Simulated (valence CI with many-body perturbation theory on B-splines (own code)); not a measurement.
# E1 transitions of Fm37+

Computed by valence CI with perturbative core correlation (CI+MBPT): three valence electrons over a frozen Dirac-Fock core [Kr] 4d10 4f14, a basis of 11 s, 11 p, 9 d, 7 f, 5 g, 2 h, 1 i functions for each j, with the one-electron correlation potential Σ1, the two-electron term Σ2, the three-electron term Σ3, Breit, model QED; selected CI, second order for the rest (own B-spline code, finite nucleus).

The last digits are not significant, and no measured levels were compared; by estimate large intervals hold to a few tenths of a per cent, small ones and those within an open d or f shell to about a per cent. The list stops below the first excitations out of the core.

Lines 1 to 9 of 9 in falling wavelength, among levels below 2063700 cm⁻¹, chosen from the strongest by gf and those to the six lowest levels. Wavelengths and rates use the calculated energies. Electric multipoles are in the length gauge, E1 and E2 with the static RPA response of the core. Weak lines are less certain than strong ones. Lines between different terms over intervals too small for the method are left out, as are lines whose strength nearly cancels. The highest levels of a list are the least certain.

Levels are named by their leading jj configuration (3d3/2^4 stands for four electrons in 3d with j = 3/2), which in mixed levels can hold well under half, so a name can repeat and another be missing. Letters in brackets count levels of one name in rising energy.

```tsv
λ vac (Å)	Upper	Lower	A (s⁻¹)	S (a.u.)
298.2	(5s^2 5p3/2) J=3/2	(5s 5p1/2^2) J=1/2	1.15e+07	6.02e-04
165.6	(5s 5p1/2 5p3/2) J=3/2 [a]	(5s^2 5p3/2) J=3/2	3.17e+09	2.84e-02
152.8	(5s 5p1/2 5p3/2) J=5/2	(5s^2 5p3/2) J=3/2	1.78e+10	1.88e-01
146.3	(5s 5p1/2^2) J=1/2	(5s^2 5p1/2) J=1/2	4.01e+10	1.24e-01
139.3	(5s 5p1/2 5p3/2) J=3/2 [b]	(5s^2 5p3/2) J=3/2	2.51e+10	1.34e-01
138.1	(5s 5p1/2 5p3/2) J=1/2	(5s^2 5p3/2) J=3/2	3.02e+10	7.84e-02
61.62	(5s 5p1/2 5p3/2) J=3/2 [a]	(5s^2 5p1/2) J=1/2	1.03e+10	4.75e-03
57.56	(5s 5p1/2 5p3/2) J=3/2 [b]	(5s^2 5p1/2) J=1/2	8.04e+11	3.03e-01
57.37	(5s 5p1/2 5p3/2) J=1/2	(5s^2 5p1/2) J=1/2	1.27e+12	2.36e-01
```

Time and hardware: the calculation behind this needed 64 s of wall time on one thread of Intel Xeon 6975P-C (Granite Rapids). The host was shared with other jobs.
